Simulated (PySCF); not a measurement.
## Size series: nanocrystal SiC

All values: TDA PBE0/def2-SVP, gas phase, PySCF SCF with an in-house response code, fitting set def2-universal-JFIT up to Ne and JKFIT beyond, grid level 1 (kernel 0), vertical, one conformer each, geometries GFN2-xTB; core orbitals frozen in the response, virtual orbitals above 1.5 Eh left out. The lowest 6 singlets were sought, and the brightest is taken among them. The runs took 8 to 20 CPU minutes each on shared server CPUs.

Without diffuse functions Rydberg states are missing, so unbound LUMOs, wide gaps and states within about 2 eV of the ionisation energy come out too high, and electron affinities are rough. Tubes, flakes and crystal cuts are finite pieces capped as the formulas show; sizes are those of the cut before relaxation. The basis has no diffuse functions, so the polarisability comes out too low.

```json
{"diameter / angstrom": "7.3", "formula": "C9H26Si10", "HOMO-LUMO gap / eV": "7.64", "S1 / eV": "6.58", "T1 (TDA) / eV": "6.38", "polarisability / bohr³": "297", "LUMO / eV": "0.20"}
{"diameter / angstrom": "8", "formula": "C11H30Si12", "HOMO-LUMO gap / eV": "7.30", "S1 / eV": "6.35", "T1 (TDA) / eV": "6.20", "polarisability / bohr³": "356", "LUMO / eV": "0.06"}
{"diameter / angstrom": "8.2", "formula": "C13H34Si13", "HOMO-LUMO gap / eV": "7.42", "S1 / eV": "6.42", "T1 (TDA) / eV": "6.26", "polarisability / bohr³": "395", "LUMO / eV": "0.18"}
{"diameter / angstrom": "8.4", "formula": "C14H36Si14", "HOMO-LUMO gap / eV": "7.10", "S1 / eV": "6.10", "T1 (TDA) / eV": "5.96", "polarisability / bohr³": "426", "LUMO / eV": "0.06"}
{"diameter / angstrom": "8.6", "formula": "C15H34Si14", "HOMO-LUMO gap / eV": "7.10", "S1 / eV": "6.16", "T1 (TDA) / eV": "6.02", "polarisability / bohr³": "427", "LUMO / eV": "0.21"}
{"diameter / angstrom": "8.7", "formula": "C12H30Si11", "HOMO-LUMO gap / eV": "7.49", "S1 / eV": "6.54", "T1 (TDA) / eV": "6.36", "polarisability / bohr³": "346", "LUMO / eV": "0.28"}
{"diameter / angstrom": "9.4", "formula": "C15H36Si15", "HOMO-LUMO gap / eV": "7.01", "S1 / eV": "6.09", "T1 (TDA) / eV": "5.95", "polarisability / bohr³": "448", "LUMO / eV": "0.05"}
```

Hardware for the timed runs behind this: 2 to 4 threads of various Arm Neoverse processors. The hosts were shared with other jobs.
